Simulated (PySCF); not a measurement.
C$_{2}$H$_{8}$BF$_{2}$N, singlet, at a GFN2-xTB geometry, with bond 2-1 at 1.4 times its length; PySCF with CASSCF(4,5)/STO-3G.

Here is a job for PySCF.
```python
from pyscf import gto, scf, mcscf
import numpy

mol = gto.M(
    atom='''
B     0.15821246   -0.61014350   -0.82782184
H    -0.55413103   -2.08777172   -1.10911649
F     1.44487790   -0.67256169   -0.36845431
F     0.02989982    0.28299148   -1.86135234
C    -0.07447018    1.43835263    0.73740554
N    -0.68698896    0.14587352    0.42710144
C    -0.78629531   -0.70449773    1.60920414
H    -0.64192902    1.97129702    1.50247088
H     0.94088996    1.26320988    1.08782584
H    -0.02604053    2.03435536   -0.17094511
H    -1.61372686    0.30790033    0.03719496
H    -1.32221239   -0.20036140    2.41608503
H     0.22142675   -0.94910390    1.94084687
H    -1.29834990   -1.62909953    1.35326883
''',
    basis='sto-3g',
    verbose=4,
)

mf = scf.RHF(mol)
mf.kernel()
mc = mcscf.CASSCF(mf, 5, 4)
mc.kernel()
occ = numpy.linalg.eigvalsh(mc.fcisolver.make_rdm1(mc.ci, mc.ncas, mc.nelecas))[::-1]
ss = mc.fcisolver.spin_square(mc.ci, mc.ncas, mc.nelecas)[0]
print('natural occupations', occ.round(4), ' <S^2>', round(ss, 4))
```

Task: Predict the main parts of the log of this PySCF run.

Result: 
```
PySCF version 2.14.0

[INPUT] verbose = 4
[INPUT] num. atoms = 14
[INPUT] num. electrons = 50
[INPUT] charge = 0
[INPUT] spin (= nelec alpha-beta = 2S) = 0
[INPUT] symmetry False subgroup None
[INPUT] Mole.unit = angstrom
[INPUT] Symbol           X                Y                Z      unit          X                Y                Z       unit  Magmom
[INPUT]  1 B      0.158212460000  -0.610143500000  -0.827821840000 AA    0.298978218894  -1.153004111684  -1.564356557534 Bohr   0.0
[INPUT]  2 H     -0.554131030000  -2.087771720000  -1.109116490000 AA   -1.047155883823  -3.945316761412  -2.095926406339 Bohr   0.0
[INPUT]  3 F      1.444877900000  -0.672561690000  -0.368454310000 AA    2.730423514437  -1.270957395975  -0.696277735316 Bohr   0.0
[INPUT]  4 F      0.029899820000   0.282991480000  -1.861352340000 AA    0.056502470974   0.534776392785  -3.517446143918 Bohr   0.0
[INPUT]  5 C     -0.074470180000   1.438352630000   0.737405540000 AA   -0.140728244647   2.718092541248   1.393494513337 Bohr   0.0
[INPUT]  6 N     -0.686988960000   0.145873520000   0.427101440000 AA   -1.298220985000   0.275661001626   0.807104749007 Bohr   0.0
[INPUT]  7 C     -0.786295310000  -0.704497730000   1.609204140000 AA   -1.485882788930  -1.331307765078   3.040955103116 Bohr   0.0
[INPUT]  8 H     -0.641929020000   1.971297020000   1.502470880000 AA   -1.213070039210   3.725211477971   2.839258473334 Bohr   0.0
[INPUT]  9 H      0.940889960000   1.263209880000   1.087825840000 AA    1.778024337753   2.387120711045   2.055692908825 Bohr   0.0
[INPUT] 10 H     -0.026040530000   2.034355360000  -0.170945110000 AA   -0.049209469839   3.844374470441  -0.323039440234 Bohr   0.0
[INPUT] 11 H     -1.613726860000   0.307900330000   0.037194960000 AA   -3.049501805254   0.581847297363   0.070288287614 Bohr   0.0
[INPUT] 12 H     -1.322212390000  -0.200361400000   2.416085030000 AA   -2.498619295607  -0.378628171934   4.565739000362 Bohr   0.0
[INPUT] 13 H      0.221426750000  -0.949103900000   1.940846870000 AA    0.418435914153  -1.793546434757   3.667669034019 Bohr   0.0
[INPUT] 14 H     -1.298349900000  -1.629099530000   1.353268830000 AA   -2.453525724856  -3.078551941358   2.557307461611 Bohr   0.0

nuclear repulsion = 262.889777292029
number of shells = 26
number of NR pGTOs = 114
number of NR cGTOs = 38
basis = sto-3g
ecp = {}

******** <class 'pyscf.scf.hf.RHF'> ********
method = RHF
initial guess = minao
damping factor = 0
level_shift factor = 0
DIIS = <class 'pyscf.scf.diis.CDIIS'>
diis_start_cycle = 1
diis_space = 8
diis_damp = 0
SCF conv_tol = 1e-09
SCF conv_tol_grad = None
SCF max_cycles = 50
direct_scf = True
direct_scf_tol = 1e-13
Set gradient conv threshold to 3.16228e-05
Initial guess from minao.
init E= -354.287199878534
  HOMO = -0.285199533043972  LUMO = 0.246525904273868  gap/eV = 14.46899
cycle= 1 E= -353.568875445755  delta_E= 0.718  |g|= 0.532  |ddm|= 4.19
  HOMO = -0.234966294797453  LUMO = 0.429378927542549  gap/eV = 18.07775
cycle= 2 E= -353.681780401347  delta_E= -0.113  |g|= 0.14  |ddm|= 0.931
  HOMO = -0.242946467718201  LUMO = 0.487750485380434  gap/eV = 19.88328
cycle= 3 E= -353.68883855888  delta_E= -0.00706  |g|= 0.0382  |ddm|= 0.208
  HOMO = -0.251267953001937  LUMO = 0.480396869831902  gap/eV = 19.90961
cycle= 4 E= -353.689620107846  delta_E= -0.000782  |g|= 0.00875  |ddm|= 0.0805
  HOMO = -0.252595790315543  LUMO = 0.479782229289024  gap/eV = 19.92902
cycle= 5 E= -353.689659453947  delta_E= -3.93e-05  |g|= 0.00222  |ddm|= 0.0169
  HOMO = -0.252854509927986  LUMO = 0.479741659662779  gap/eV = 19.93496
cycle= 6 E= -353.689662603781  delta_E= -3.15e-06  |g|= 0.000331  |ddm|= 0.00548
  HOMO = -0.252874778816372  LUMO = 0.479725956345422  gap/eV = 19.93508
cycle= 7 E= -353.689662665546  delta_E= -6.18e-08  |g|= 4.3e-05  |ddm|= 0.000792
  HOMO = -0.252874667201367  LUMO = 0.479727136263446  gap/eV = 19.93511
cycle= 8 E= -353.689662666744  delta_E= -1.2e-09  |g|= 8.36e-06  |ddm|= 0.000107
  HOMO = -0.252874184039471  LUMO = 0.47972808954744  gap/eV = 19.93512
cycle= 9 E= -353.68966266679  delta_E= -4.56e-11  |g|= 2.09e-06  |ddm|= 2.03e-05
  HOMO = -0.252874069821118  LUMO = 0.479728184034974  gap/eV = 19.93512
Extra cycle  E= -353.689662666793  delta_E= -3.18e-12  |g|= 8.36e-07  |ddm|= 3.82e-06
converged SCF energy = -353.689662666793

******** <class 'pyscf.mcscf.mc1step.CASSCF'> ********
CAS (2e+2e, 5o), ncore = 23, nvir = 10
max_cycle_macro = 50
max_cycle_micro = 4
conv_tol = 1e-07
conv_tol_grad = None
orbital rotation max_stepsize = 0.02
orbital rotation threshold for CI restart = 0.01
augmented hessian ah_max_cycle = 30
augmented hessian ah_conv_tol = 1e-12
augmented hessian ah_linear dependence = 1e-14
augmented hessian ah_level shift = 1e-08
augmented hessian ah_start_tol = 2.5
augmented hessian ah_start_cycle = 3
augmented hessian ah_grad_trust_region = 3
kf_trust_region = 3
kf_interval = 4
ci_response_space = 4
ci_grad_trust_region = 3
with_dep4 0
natorb = False
canonicalization = True
sorting_mo_energy = False
ao2mo_level = 2
internal_rotation = False
******** <class 'pyscf.fci.direct_spin1.FCISolver'> ********
max. cycles = 50
conv_tol = 1e-08
davidson only = False
linear dependence = 1e-12
level shift = 0.001
max iter space = 12
nroots = 1
pspace_size = 400
spin = None
CASCI E = -353.706142180762  S^2 = 0.0000000
Set conv_tol_grad to 0.000316228
macro iter   1 ( 21 JK    4 micro), CASSCF E = -353.717183320906  dE = -1.10411401e-02  S^2 = 0.0000000
               |grad[o]|=0.0274  |grad[c]|=0.0318  |ddm|=0.0371  |maxRot[o]|=0.204
macro iter   2 ( 21 JK    4 micro), CASSCF E = -353.720230677215  dE = -3.04735631e-03  S^2 = 0.0000000
               |grad[o]|=0.0183  |grad[c]|=0.00599  |ddm|=0.00902  |maxRot[o]|=  0.1
macro iter   3 ( 21 JK    4 micro), CASSCF E = -353.721247999267  dE = -1.01732205e-03  S^2 = 0.0000000
               |grad[o]|=0.00994  |grad[c]|=0.00516  |ddm|=0.00169  |maxRot[o]|=0.0754
macro iter   4 ( 21 JK    4 micro), CASSCF E = -353.721271146269  dE = -2.31470024e-05  S^2 = 0.0000000
               |grad[o]|=0.00318  |grad[c]|=0.0351  |ddm|=0.00162  |maxRot[o]|=0.0982
macro iter   5 ( 12 JK    3 micro), CASSCF E = -353.721305326873  dE = -3.41806038e-05  S^2 = 0.0000000
               |grad[o]|=0.00387  |grad[c]|=0.0101  |ddm|=0.00153  |maxRot[o]|=0.0952
macro iter   6 (  7 JK    2 micro), CASSCF E = -353.721364808980  dE = -5.94821072e-05  S^2 = 0.0000000
               |grad[o]|=0.00351  |grad[c]|=0.00428  |ddm|=0.00216  |maxRot[o]|=0.0693
macro iter   7 (  7 JK    2 micro), CASSCF E = -353.721513274353  dE = -1.48465372e-04  S^2 = 0.0000000
               |grad[o]|=0.00339  |grad[c]|=0.00197  |ddm|=0.00266  |maxRot[o]|=0.0698
macro iter   8 (  7 JK    2 micro), CASSCF E = -353.721819290087  dE = -3.06015734e-04  S^2 = 0.0000000
               |grad[o]|=0.0034  |grad[c]|=0.0028  |ddm|=0.00278  |maxRot[o]|=0.0698
macro iter   9 ( 21 JK    4 micro), CASSCF E = -353.723432454962  dE = -1.61316488e-03  S^2 = 0.0000000
               |grad[o]|=0.00384  |grad[c]|=0.0233  |ddm|=0.00599  |maxRot[o]|=0.204
macro iter  10 ( 21 JK    4 micro), CASSCF E = -353.725446775487  dE = -2.01432053e-03  S^2 = 0.0000000
               |grad[o]|=0.0071  |grad[c]|=0.0202  |ddm|=0.0054  |maxRot[o]|=0.108
macro iter  11 ( 21 JK    4 micro), CASSCF E = -353.731092589464  dE = -5.64581398e-03  S^2 = 0.0000000
               |grad[o]|=0.00995  |grad[c]|=0.0415  |ddm|=0.0192  |maxRot[o]|=0.222
macro iter  12 ( 21 JK    4 micro), CASSCF E = -353.735234972315  dE = -4.14238285e-03  S^2 = 0.0000000
               |grad[o]|=0.015  |grad[c]|= 0.04  |ddm|=0.00983  |maxRot[o]|=0.116
macro iter  13 ( 21 JK    4 micro), CASSCF E = -353.736436068890  dE = -1.20109658e-03  S^2 = 0.0000000
               |grad[o]|=0.0112  |grad[c]|=0.0147  |ddm|=0.00353  |maxRot[o]|=0.0909
macro iter  14 ( 21 JK    4 micro), CASSCF E = -353.736627784594  dE = -1.91715704e-04  S^2 = 0.0000000
               |grad[o]|=0.00836  |grad[c]|=0.00904  |ddm|=0.00215  |maxRot[o]|=0.0392
macro iter  15 ( 21 JK    4 micro), CASSCF E = -353.736682335029  dE = -5.45504348e-05  S^2 = 0.0000000
               |grad[o]|=0.00778  |grad[c]|=0.00785  |ddm|=0.0019  |maxRot[o]|=0.0381
macro iter  16 ( 21 JK    4 micro), CASSCF E = -353.736589155931  dE =  9.31790977e-05  S^2 = 0.0000000
               |grad[o]|=0.0078  |grad[c]|=0.00787  |ddm|=0.00184  |maxRot[o]|=0.0431
macro iter  17 ( 21 JK    4 micro), CASSCF E = -353.737657626521  dE = -1.06847059e-03  S^2 = 0.0000000
               |grad[o]|=0.0081  |grad[c]|=0.00253  |ddm|=0.0015  |maxRot[o]|=0.0526
macro iter  18 ( 21 JK    4 micro), CASSCF E = -353.738222394972  dE = -5.64768452e-04  S^2 = 0.0000000
               |grad[o]|=0.00537  |grad[c]|=0.00254  |ddm|=0.00114  |maxRot[o]|=0.147
macro iter  19 ( 21 JK    4 micro), CASSCF E = -353.738435029865  dE = -2.12634892e-04  S^2 = 0.0000000
               |grad[o]|=0.00301  |grad[c]|=0.00155  |ddm|=0.000715  |maxRot[o]|=0.232
macro iter  20 ( 21 JK    4 micro), CASSCF E = -353.738482817467  dE = -4.77876026e-05  S^2 = 0.0000000
               |grad[o]|=0.00127  |grad[c]|=0.000764  |ddm|=0.000414  |maxRot[o]|=0.235
macro iter  21 ( 21 JK    4 micro), CASSCF E = -353.738520799139  dE = -3.79816717e-05  S^2 = 0.0000000
               |grad[o]|=0.000511  |grad[c]|=0.0023  |ddm|=0.000755  |maxRot[o]|=0.286
macro iter  22 ( 21 JK    4 micro), CASSCF E = -353.738586817582  dE = -6.60184427e-05  S^2 = 0.0000000
               |grad[o]|=0.000285  |grad[c]|=0.00258  |ddm|=0.00057  |maxRot[o]|=0.282
macro iter  23 ( 15 JK    4 micro), CASSCF E = -353.738589229011  dE = -2.41142976e-06  S^2 = 0.0000000
               |grad[o]|=0.000327  |grad[c]|=9.83e-05  |ddm|=0.000147  |maxRot[o]|=0.0423
macro iter  24 (  5 JK    1 micro), CASSCF E = -353.738589249561  dE = -2.05491801e-08  S^2 = 0.0000000
               |grad[o]|=9.99e-05  |grad[c]|=2.83e-05  |ddm|=3.73e-06  |maxRot[o]|=0.00386
1-step CASSCF converged in  24 macro (431 JK  86 micro) steps
CASSCF canonicalization
Density matrix diagonal elements [1.98033673 1.93184691 0.06337922 0.0064493  0.01798783]
CASSCF energy = -353.738589249561
CASCI E = -353.738589249561  E(CI) = -4.20499545172527  S^2 = 0.0000000
natural occupations [1.9804e+00 1.9326e+00 6.7200e-02 1.9500e-02 3.0000e-04]  <S^2> 0.0
```
